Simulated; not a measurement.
Ac75+, configuration [Ne] 3s2 3p2. Calculated with a radial shooting solver on a logarithmic mesh with Libxc functionals: Dirac Kohn-Sham, PBE, spin-unpolarised, spherical densities, finite nucleus; open shells fill j = l - 1/2 first; Fermi nuclear charge, rms radius 5.6697 fm.

Radial electron density D(r) = 4 pi r^2 rho(r):

| r (bohr) | D(r) (e/bohr) |
|---|---|
| 0.00165 | 36.75 |
| 0.001845 | 42.10 |
| 0.002048 | 47.58 |
| 0.002272 | 53.56 |
| 0.002541 | 60.55 |
| 0.00282 | 67.49 |
| 0.003154 | 75.41 |
| 0.0035 | 83.06 |
| 0.003883 | 90.88 |
| 0.004343 | 99.30 |
| 0.004819 | 106.9 |
| 0.00539 | 114.6 |
| 0.005981 | 121.0 |
| 0.006637 | 126.4 |
| 0.007423 | 130.8 |
| 0.008237 | 133.4 |
| 0.009213 | 134.3 |
| 0.01022 | 133.4 |
| 0.01143 | 130.6 |
| 0.01269 | 126.8 |
| 0.01408 | 122.2 |
| 0.01575 | 117.3 |
| 0.01747 | 113.4 |
| 0.01954 | 111.1 |
| 0.02169 | 111.4 |
| 0.02406 | 114.3 |
| 0.02691 | 120.3 |
| 0.02986 | 127.8 |
| 0.0334 | 136.3 |
| 0.03706 | 142.9 |
| 0.04146 | 146.2 |
| 0.046 | 144.1 |
| 0.05104 | 136.3 |
| 0.05709 | 122.0 |
| 0.06335 | 104.9 |
| 0.07085 | 85.40 |
| 0.07862 | 69.17 |
| 0.08724 | 56.86 |
| 0.09758 | 48.71 |
| 0.1083 | 44.91 |
| 0.1211 | 42.51 |
| 0.1344 | 39.55 |
| 0.1491 | 34.57 |
| 0.1668 | 27.02 |
| 0.1851 | 19.19 |
| 0.207 | 11.55 |
| 0.2297 | 6.264 |
| 0.2569 | 2.741 |
| 0.285 | 1.073 |
| 0.3163 | 0.3507 |
| 0.3538 | 0.08423 |
| 0.3925 | 0.01785 |
| 0.4391 | 0.002561 |
| 0.4872 | 0.0003197 |

D(r) has 2 maxima, at r = 0.00914, 0.0421 bohr, and minima at 0.0203 bohr, inside which lie 2.17 electrons.

Run time: the calculation behind this took 0.06 s on one thread (processor not recorded).
